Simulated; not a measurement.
A set of 12 reactions (ligand exchange), with CCSD(T)/CBS values in kJ/mol:

```tsv
reaction	ΔE
`CO[SiH](F)[O][GeH3]` + `NB(O)F` → `NB(F)[O][GeH3]` + `CO[SiH](O)F`	4.3
`ClB(Cl)Cl` + `OCC(F)(F)F` → `FC(F)(F)COB(Cl)Cl` + HCl	-49.3
`F[Si@H]1S[C@@H]1[GeH3]` + `CN[SiH2]F` → `C[N]([GeH3])[SiH2]F` + `F[SiH]1CS1`	-10.7
`[NH2][GeH2][F]` + HCl → `[F][GeH2][Cl]` + NH₃	-52.5
`N[SiH]([SiH3])CCl` + `NC[SiH2]S` → `NC[SiH2]S[SiH3]` + `N[SiH2]CCl`	-67.1
`BC(=C)O[SiH2]F` + `[OH][GeH3]` → `F[SiH2][O][GeH3]` + `BC(=C)O`	-32.6
`BN([SiH3])[SiH2]C` + `OC(F)F` → `C[SiH2]OC(F)F` + `BN[SiH3]`	-37.3
`CCB(C)[SiH3]` + `[OH][Sc]([Cl])[Cl]` → `[SiH3][O][Sc]([Cl])[Cl]` + `CBCC`	-130.2
`CB(F)BCl` + NH₃ → `NBCl` + `CBF`	-162.6
`[BH2][Zn][SiH2][ZnH]` + `C[SiH2]N` → `C[SiH2][NH][ZnH]` + `[BH2][Zn][SiH3]`	-8.1
`[CH3][In]([F])[O][SiH3]` + `C=CCN` → `C=CCN[SiH3]` + `[CH3][In]([OH])[F]`	56.0
`CC#C[SiH2]Cl` + `CN[SiH2]F` → `CN([SiH2]F)[SiH2]Cl` + `C#CC`	-24.8
```

Computed with an electronic-structure code on PBE0-D4/def2-TZVP structures; ΔE is electronic, products minus reactants. CCSD(T)/CBS is the MP2 limit (def2-TZVPP, def2-QZVPP) plus CCSD(T) − MP2 in def2-TZVPP, frozen cores. This one scheme is used for every species. Functionals use def2-TZVPP. B3LYP here is the variant with VWN-RPA as its local correlation; programs differ in this. def2 core potentials past Kr. For Ge, In, Sc outer-core shells are correlated without core-valence functions, which leaves a few kJ/mol of doubt a bond. Scalar relativity is left out up to krypton. One conformer a species, not always the lowest.

Question: Give the mean, mean absolute and largest difference (level minus CCSD(T)/CBS, kJ/mol) for: PBE-D4, r2SCAN-D4, PBE0-D4, B3LYP-D4, ωB97X-V, ωB97M-V, PBE, PBE0, HF/def2-TZVPP, CCSD/def2-TZVPP, CCSD(T)/def2-TZVPP, HF/def2-QZVPP, SCS-MP2/def2-QZVPP, MP2/CBS(def2). (Best estimate.)

Answer: the program gave:
| level | mean | mean absolute | largest |
| --- | --- | --- | --- |
| PBE-D4 | 4.6 | 8.1 | 24.8 |
| r2SCAN-D4 | 0.2 | 3.6 | 7.3 |
| PBE0-D4 | 3.3 | 5.6 | 16.6 |
| B3LYP-D4 | -0.6 | 2.7 | -4.9 |
| ωB97X-V | -0.3 | 2.0 | 4.8 |
| ωB97M-V | -1.2 | 2.2 | -6.6 |
| PBE | 5.0 | 8.8 | 21.3 |
| PBE0 | 3.6 | 6.7 | 16.4 |
| HF/def2-TZVPP | -4.5 | 9.0 | -28.8 |
| CCSD/def2-TZVPP | -0.7 | 2.2 | -3.8 |
| CCSD(T)/def2-TZVPP | -0.3 | 1.6 | -3.8 |
| HF/def2-QZVPP | -5.1 | 9.8 | -31.7 |
| SCS-MP2/def2-QZVPP | -2.7 | 3.7 | -10.9 |
| MP2/CBS(def2) | -1.8 | 3.3 | -9.8 |

The largest T1 diagnostic in the set is 0.016, for `[CH3][In]([OH])[F]` (customary mark 0.02).

CCSD(T)/CBS is a level of theory with its own doubt, and the functionals carry their triple-zeta basis error, so these figures describe this set and don't rank the functionals.

Wall-clock times of runs on species here (2 to 16 atoms): PBE-D4/def2-TZVPP single point (45 runs), 0.25 to 16 s each on 2 to 4 threads, plus one NVIDIA H100 GPU for 7 of the runs; B97M-V/def2-TZVPP single point (35 runs), 0.7 to 30 s each on 2 to 4 threads, plus one NVIDIA H100 GPU for 5 of the runs; CCSD(T)/def2-QZVPP single point (6 runs), 0.95 to 50 s each on 2 to 4 threads, plus one NVIDIA H100 GPU for 2 of the runs; PBE0-D4/def2-TZVP vibrational analysis (35 runs), 1.5 s to 6.5 min each on 2 to 4 threads, plus one NVIDIA H100 GPU for 6 of the runs. They ran on various AMD EPYC, Arm Neoverse and Intel Xeon processors (where recorded). Some hosts and some GPUs were shared, so the times are rough. The program was a development build.
